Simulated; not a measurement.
Harmonic frequencies (cm⁻¹) at PBE0-D4/def2-TZVP from the program: 57, 72, 77, 297, 330, 367, 390, 435, 516, 559, 650, 664, 776, 802, 883, 884, 919, 1911, 1924, 2136, 2142, 2145, 2190, 2201.

(1) Which molecule is it?
A. `OB[NH][GaH2]`
B. `[AlH2][SiH2][GeH3]`
C. `[SiH3][AlH][GeH3]`
D. `SCC1BS1`

Answers

(1) B.

Wall times of runs on species here: PBE0-D4/def2-TZVP vibrational analysis (4 runs), 2.4 to 7.1 min each. They ran on 2 to 4 threads of various Arm Neoverse and Intel Xeon processors. Shared hosts; development build.
